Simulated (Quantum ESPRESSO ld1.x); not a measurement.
Values are calculated unless marked as measured or tabulated.
Species: Cf+. Configuration: [Rn] 5f9 7s2 (not the ground configuration).

Level of theory: Dirac Kohn-Sham, revPBE, spin-unpolarised, spherical densities, point nucleus; open shells fill j = l - 1/2 first (ld1.x of Quantum ESPRESSO 7.5).

Energy parts (Ry):
| part | energy |
|---|---|
| total | -66219.16 |
| kinetic | 84597.98 |
| electron-nucleus | -174112.88 |
| Hartree | 24375.71 |
| exchange-correlation | -1079.97 |

Orbitals (lengths in bohr, moments of r in powers of bohr):
\begin{tabular}{lrrrr}
orbital & occ. & eigenvalue (Ry) & <r^2> & small-component weight \\ \hline
1s1/2 & 2 & -9956.77 & 0.0002170 & 1.49e-01 \\
2s1/2 & 2 & -1906.14 & 0.003165 & 3.55e-02 \\
2p1/2 & 2 & -1840.59 & 0.002151 & 3.56e-02 \\
2p3/2 & 4 & -1453.03 & 0.003310 & 2.92e-02 \\
3s1/2 & 2 & -491.301 & 0.02055 & 1.23e-02 \\
3p1/2 & 2 & -461.718 & 0.01835 & 1.22e-02 \\
3p3/2 & 4 & -370.924 & 0.02440 & 1.03e-02 \\
3d3/2 & 4 & -325.711 & 0.01816 & 1.02e-02 \\
3d5/2 & 6 & -308.030 & 0.01975 & 9.79e-03 \\
4s1/2 & 2 & -130.310 & 0.09404 & 4.56e-03 \\
4p1/2 & 2 & -116.776 & 0.09314 & 4.45e-03 \\
4p3/2 & 4 & -92.3576 & 0.1192 & 3.73e-03 \\
4d3/2 & 4 & -71.3344 & 0.1167 & 3.52e-03 \\
4d5/2 & 6 & -66.9596 & 0.1247 & 3.35e-03 \\
4f5/2 & 6 & -39.2663 & 0.1142 & 3.01e-03 \\
4f7/2 & 8 & -38.0673 & 0.1179 & 2.94e-03 \\
5s1/2 & 2 & -30.3620 & 0.3886 & 1.56e-03 \\
5p1/2 & 2 & -24.8749 & 0.4165 & 1.45e-03 \\
5p3/2 & 4 & -18.6731 & 0.5334 & 1.19e-03 \\
5d3/2 & 4 & -10.7268 & 0.6509 & 9.75e-04 \\
5d5/2 & 6 & -9.80469 & 0.6993 & 9.16e-04 \\
6s1/2 & 2 & -4.96065 & 1.866 & 3.83e-04 \\
6p1/2 & 2 & -3.32591 & 2.320 & 3.07e-04 \\
6p3/2 & 4 & -2.32476 & 3.226 & 2.20e-04 \\
5f5/2 & 6 & -1.22628 & 1.549 & 4.81e-04 \\
5f7/2 & 3 & -1.10053 & 1.659 & 4.57e-04 \\
7s1/2 & 2 & -0.78494 & 12.93 & 5.28e-05 \\
\end{tabular}

The highest occupied level is 7s1/2 at -10.680 eV. Summed over all electrons, <r^2> = 76.04 bohr^2, which gives a Langevin (diamagnetic) susceptibility term of -60.2 x 10^-6 cm^3/mol.

Run time: the calculation behind this took 1.8 s on one thread (processor not recorded).
